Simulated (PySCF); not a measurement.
## Nuclear quadrupole coupling in `CCC(OC)=C(F)F`

Compound: C5H8F2O.
SMILES with atom numbers: `[CH3:1][CH2:2][C:3]([O:4][CH3:5])=[C:6]([F:7])[F:8]` (hydrogens: H9, H10, H11 on C1; H12, H13 on C2; H14, H15, H16 on C5)

Geometry (GFN2-xTB, Å), atoms numbered from 1 in this order:
```
atom  x, y, z in Å
C1    -2.0408   -0.7698    0.2344
C2    -1.0853   -0.1112   -0.7609
C3     0.1907    0.3093   -0.0781
O4     1.0080   -0.7440    0.1694
C5     2.2008   -0.5390    0.8976
C6     0.4037    1.5827    0.2379
F7    -0.4769    2.5533   -0.0511
F8     1.4671    2.1295    0.8496
H9    -2.9311   -1.1193   -0.2811
H10   -1.5582   -1.6185    0.7117
H11   -2.3404   -0.0600    1.0013
H12   -1.5606    0.7537   -1.2218
H13   -0.8209   -0.8299   -1.5377
H14    2.6464   -1.5262    1.0060
H15    2.8915    0.1168    0.3616
H16    1.9985   -0.1183    1.8859
```

Field gradients from the B3LYP/pcJ-1 density (PySCF, non-relativistic), principal values in atomic units, ordered |Vxx| ≤ |Vyy| ≤ |Vzz|:

```tsv
atom	Vxx	Vyy	Vzz
O4	-0.2222	-1.7270	1.9492
```

Problem. Find the asymmetry η = (Vxx − Vyy)/Vzz and the couplings χ = eQV/h (234.96 MHz × Q in barn × V in au), with Q(17O) = −0.0256 b.

Solution. 
| atom | environment | nucleus | η | χzz (MHz) | χxx (MHz) | χyy (MHz) |
| --- | --- | --- | --- | --- | --- | --- |
| O4 | ether oxygen | 17O | 0.77 | -11.72 | 1.34 | 10.39 |

Problem. What is Vzz at O4 in SI units (1 au = 9.71736 × 10²¹ V/m²)?

Solution. 1.9492 au = 18.942 × 10²¹ V/m².

Problem. And the gradient at the other heavy atoms, for which no coupling is worked out here?

Solution. 
| atom | environment | Vzz (au) | η |
| --- | --- | --- | --- |
| C1 | methyl carbon | 0.081 | 0.21 |
| C2 | allylic carbon | 0.120 | 0.69 |
| C3 | vinylic carbon bearing oxygen | 0.250 | 0.76 |
| C5 | methoxy carbon | 0.452 | 0.06 |
| C6 | =CF2 carbon | 0.568 | 0.74 |
| F7 | vinyl fluorine | 2.971 | 0.02 |
| F8 | vinyl fluorine | 2.969 | 0.01 |

Problem. What couplings would deuterons (Q(2H) = 0.00286 b) have in place of the hydrogens, at this geometry?

Solution. 
```csv
atom,bonded to,bond length (Å),Vzz (au),η,χzz (kHz)
H9,C1,1.087,0.3065,0.03,206
H10,C1,1.087,0.3026,0.02,203
H11,C1,1.087,0.3034,0.03,204
H12,C2,1.089,0.2919,0.05,196
H13,C2,1.091,0.2922,0.04,196
H14,C5,1.089,0.2936,0.08,197
H15,C5,1.093,0.2837,0.10,191
H16,C5,1.093,0.2834,0.10,190
```

Isolated species at its GFN2-xTB geometry (one conformer only). GFN2-xTB bond lengths can be off by several hundredths of an ångström, more for odd bonds, and the gradients follow them. The basis is small and wasn't made for field gradients, so the couplings can be 20 % off.

The B3LYP/pcJ-1 indirect spin-spin coupling run behind this (16 atoms in its input) took 2.2 min of wall time on one thread (processor not recorded).
